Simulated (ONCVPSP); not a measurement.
# What the settings do to the ONCV potential of holmium

Base potential:

```
Element                 : holmium (Ho)
Generator               : ONCVPSP 4.0.1
Type                    : optimised norm-conserving Vanderbilt (ONCV)
Functional              : PBEsol
Relativity              : scalar-relativistic
Frozen core             : [Kr] 4d10
Valence charge          : 21
Reference configuration : 4f11 5s2 5p6 6s1.75 6p0.25
Partial waves           : 5s+6s: rc 2.10 bohr, ncon 4, nbas 8, qcut 7.6 1/bohr, 3 projectors, debl 2.4 Ha; 5p+6p: rc 2.50 bohr, ncon 4, nbas 8, qcut 6.1 1/bohr, 2 projectors; d scattering state at 0.34 Ha: rc 2.05 bohr, ncon 5, nbas 9, qcut 4.6 1/bohr, 2 projectors, debl 2.1 Ha; 4f: rc 1.30 bohr, ncon 4, nbas 8, qcut 14.7 1/bohr, 2 projectors, debl 1.4 Ha
Local potential         : polynomial inside 0.95 bohr (lpopt 2, dvloc0 -1 Ha)
Core correction         : none
```

In the d channel the program set the typed energies aside and used 0.050, 2.150 Ha.

Cutoffs, loose and tight: the cutoffs (Ha) at which the residual kinetic energy of the hardest occupied pseudo-wave falls to 1 and 0.1 mHa per electron. They do not see the model core or the augmentation charge, which bear on the density cutoff. Test errors are all-electron minus pseudo excitation energies from the reference, over the configurations 4f11 5s2 5p6 6s2 6p0; 4f11 5s2 5p6 6s1 6p0; 4f11 5s2 5p6 6s0 6p0; 4f11 5s2 5p6 6s1.5 6p0. A dash means not determined; rows that change the core or the reference have their own tests.

A true bound ghost makes a file unfit for plane-wave use even where its test errors are small: the radial tests pick states by their node count and pass the ghost by.

```tsv
change	outcome	cutoff, loose	cutoff, tight	bound ghosts	GHOST(+) flags above zero	largest test error (meV)
base	generated, projector energies reset by the program	86 Ha	96 Ha	none	s	tests left out (the all-electron energies of this program are off by 10 to 40 meV for near-neutral 4f atoms)
reference 4f11 5s2 5p6 6s1.75; wave 5p+6p: rc 2.50 bohr, ncon 4, nbas 8, qcut 6.1 1/bohr, 2 projectors becomes 5p: rc 2.50 bohr, ncon 4, nbas 8, qcut 6.1 1/bohr, 2 projectors, debl 2.7 Ha	generated, projector energies reset by the program	86 Ha	96 Ha	none	s, p	tests left out (the all-electron energies of this program are off by 10 to 40 meV for near-neutral 4f atoms)
f: nproj 0; local potential the f channel	generated, projector energies reset by the program	86 Ha	96 Ha	s, p	d	tests left out (the all-electron energies of this program are off by 10 to 40 meV for near-neutral 4f atoms)
core correction Teter function, fcfact 2, rcfact 1.6	generated, projector energies reset by the program	86 Ha	96 Ha	none	s	tests left out (the all-electron energies of this program are off by 10 to 40 meV for near-neutral 4f atoms)
f: qcut 22.4	failed: ERROR pspot: first pseudo wave function has node, program will stop	–	–	–	–	–
functional LDA (Perdew-Zunger)	generated, projector energies reset by the program	85 Ha	95 Ha	none	s	tests left out (the all-electron energies of this program are off by 10 to 40 meV for near-neutral 4f atoms)
p: rc 3.14	generated, projector energies reset by the program	86 Ha	96 Ha	none	s	tests left out (the all-electron energies of this program are off by 10 to 40 meV for near-neutral 4f atoms)
s: nbas 7	generated, projector energies reset by the program	86 Ha	96 Ha	none	s	tests left out (the all-electron energies of this program are off by 10 to 40 meV for near-neutral 4f atoms)
```

Time and hardware: 8 timed runs behind this (1 unconverged or failed) lasted 2.3 to 9.6 s of wall time each (median 8.9 s), on one thread (processor not recorded).
